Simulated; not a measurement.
The numbers below are computed, except where a source is named.
Fr64+, configuration [Ar] 3d5.

Level of theory: Dirac Kohn-Sham, exchange-only PBE, spin-unpolarised, spherical densities, finite nucleus; open shells fill j = l - 1/2 first; Fermi nuclear charge, rms radius 5.6951 fm (a radial shooting solver on a logarithmic mesh with Libxc functionals).

Energy parts (eV):
part                   energy
total              -548560.17
kinetic             671111.90
electron-nucleus  -1282686.80
Hartree              70038.82
exchange             -7024.09

Orbitals (lengths in bohr, moments of r in powers of bohr):
orbital  occ.  eigenvalue (eV)       <r^4>      <r^2>
1s1/2       2        -105740.6   2.625e-07  0.0003057
2s1/2       2        -23002.96  0.00003572   0.004498
2p1/2       2        -22356.58  0.00002067   0.003128
2p3/2       4        -19418.37  0.00003557   0.004271
3s1/2       2        -8649.723    0.001090    0.02705
3p1/2       2        -8382.238   0.0009110    0.02417
3p3/2       4        -7645.372    0.001308    0.02925
3d3/2       4        -7253.173   0.0007844    0.02154
3d5/2       1        -7092.827   0.0008716    0.02287
4s1/2       0        -4446.281     0.01340    0.09850
4p1/2       0        -4329.318     0.01261    0.09470
4p3/2       0        -4054.926     0.01638     0.1083

The highest occupied level is 3d5/2 at -7092.8 eV. Summed over all electrons, <r^2> = 0.3614 bohr^2, which gives a Langevin (diamagnetic) susceptibility term of -0.286 x 10^-6 cm^3/mol. The density falls to 0.001 e/bohr^3 at r = 0.52 bohr. For comparison, the ionisation energy in NIST's Atomic Spectra Database is 7172 eV (theoretical). In exact Kohn-Sham theory the highest level is minus the ionisation energy, but local and semilocal functionals leave it too shallow, through self-interaction and a potential that decays too fast; potentials with the right tail come closer.

Beside tabulated values, note that spin-unpolarised runs miss the spin-polarisation part of the exchange energy of open shells.

Cost: the run behind this needed 0.08 s (wall time) on one thread (processor not recorded).
